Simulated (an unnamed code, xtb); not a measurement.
## Two structures of C3H7BO

Structure a: a singlet given by its coordinates. Structure b: `B[C@@H]1C[C@@H]1O`, a singlet. Both are isolated molecules in the gas phase, relaxed with r2SCAN-D4/def2-SVP; the shapes shown needn't be the lowest conformers.

a (Å):

```xyz
12

C    -0.0242    1.3094   -0.2531
C    -0.5292   -0.3355   -0.2195
C     0.8652    0.1963    0.1117
B    -0.8636    1.0550   -1.4918
O    -0.4485    2.0388    0.8077
H    -0.3689    0.6092   -2.4984
H    -1.9653    1.5666   -1.5209
H    -1.1936    2.5779    0.5009
H    -1.2143   -0.4596    0.6239
H    -0.5778   -1.1091   -0.9902
H     1.6291   -0.0875   -0.6181
H     1.1982    0.1691    1.1546
```

Close contacts (Å): C1–C2 1.72, C1–C3 1.47, C1–B4 1.52, C1–O5 1.36, C2–C3 1.53, C2–B4 1.91, C2–H9 1.09, C2–H10 1.09, C3–H11 1.09, C3–H12 1.10, B4–H6 1.21, B4–H7 1.22, O5–H8 0.97.

b (Å):

```xyz
12

C    -0.3306    0.3496   -1.1197
C    -0.6626   -0.3387    0.2486
C     0.6859    0.2033    0.0252
B    -1.0566    1.6695   -1.3453
O     1.1750    1.2942    0.7208
H    -1.5931    1.9416   -2.3929
H    -1.1404    2.4741   -0.4378
H    -0.1993   -0.3532   -1.9499
H    -1.3285    0.2065    0.9264
H    -0.8370   -1.4182    0.2123
H     1.4960   -0.5054   -0.1761
H     0.4427    1.9081    0.8683
```

Energies in hartree; the thermal terms are from r2SCAN-D4/def2-SVP harmonic frequencies (ideal gas, rigid rotor, one conformer each, 298.15 K, 1 atm) and include the zero-point energy:

```
                              a           b
E, CCSD(T)/def2-SVP  −217.757983  −217.757876
    E, MP2/def2-SVP  −217.687460  −217.685966
  E, MP2/def2-TZVPP  −218.096375  −218.093954
  zero-point energy     0.096733     0.096032
       H(298 K) − E     0.103077     0.102906
       G(298 K) − E     0.069021     0.067438
```

**Question.** Correct the CCSD(T) difference for the basis set by the MP2 change, then work out ΔE, ΔE₀, ΔH and ΔG for a → b in kJ/mol (1 Eh = 2625.50 kJ/mol) and the equilibrium ratio [b]/[a].

**Answer.** 1. Differences b − a: CCSD(T) +0.000107, MP2 in the small set +0.001494, MP2 in the large set +0.002421 Eh.
2. ΔE = +0.000107 + (+0.002421 − (+0.001494)) = +0.001034 Eh = +2.71 kJ/mol.
3. ΔE₀ = ΔE + ΔZPE = +0.001034 + (−0.000701) Eh = +0.87 kJ/mol.
4. ΔH = ΔE + (−0.000171) Eh = +2.27 kJ/mol.
5. ΔG = ΔE + (−0.001583) Eh = −1.44 kJ/mol, so ΔS = (ΔH − ΔG)/T = +12.4 J/(mol K).
6. kT = 0.9442 mEh, so K = [b]/[a] = exp(−ΔG/kT) = exp(+0.58) ≈ 1.8.

The two are too close for this level to say which is favoured. An error of 4 kJ/mol in ΔG would change K by a factor of 5. Mirror images and further conformers aren't counted.

Other levels gave ΔE = +10.8 (r2SCAN-D4/def2-SVP); −33.8 (HF/def2-SVP); +3.9 (MP2/def2-SVP); +0.3 (CCSD(T)/def2-SVP) kJ/mol. The correlated steps freeze 5 core orbitals. Programs: unnamed code.

The unnamed code was a development build.
